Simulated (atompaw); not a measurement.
## Building the PAW (atompaw) potential for zinc (Zn) (PBE, scalar-relativistic).

- Element: zinc
- Generator: atompaw 4.2.0.5
- Type: PAW
- Functional: PBE
- Relativity: scalar-relativistic
- Frozen core: [Ne]
- Valence charge: 20
- Reference configuration: 3s2 3p6 3d10 4s2 4p0
- Partial waves: 3s (bound); 4s (bound); 3p (bound); 4p (bound, empty); 3d (bound); 3d channel at 1.1 Ry
- Local potential: troulliermartins scheme with l = 3 at -0.5 Ry, radius 1.15 bohr
- Core correction: smooth core density matched at 0.80 bohr
- Augmentation charge: sinc compensation charge, radius 0.95 bohr; PAW radius 1.20 bohr; waves and projectors: bloechl

All-electron outer shells of the reference configuration (PBE, scalar-relativistic, ld1.x):

```
shell  level (eV)  outermost node (bohr)  outermost maximum (bohr)
   2s    -1158.33                   0.07                      0.19
   2p    -1004.03                      –                      0.15
   3s     -129.23                   0.28                      0.59
   3p      -83.40                   0.25                      0.59
   3d      -10.14                      –                      0.57
   4s       -5.98                   0.85                      2.09
   4p       -1.12                   0.92                      3.08
```

Calculated quality:

```
Cutoffs needed                                           : 140 Ry and 200 Ry (the cutoffs (Ry, on a coarse ladder) from which the occupation-weighted sum of valence levels, in a spherical-Bessel basis at the reference potential, stays within 10 and 1 mRy of its value at 400 Ry)
Ghost test                                               : no extra level below or beside the all-electron valence levels (s, p, d, f tested) (spherical-Bessel basis up to 400 Ry, 20 bohr box)
Lowest eigenvalue of the overlap operator                : 0.55 (s channel)
Overlap eigenvalues printed by atompaw (projector basis) : 0.00413, 0.411, 1.14, 6.87, 7.39, 50.7
Share of each valence orbital outside the PAW sphere     : 3s 4 %, 4s 96 %, 3p 7 %, 4p 99 %, 3d 22 %
```

Generation and tests took about 3.7 s on one core of a shared server CPU.
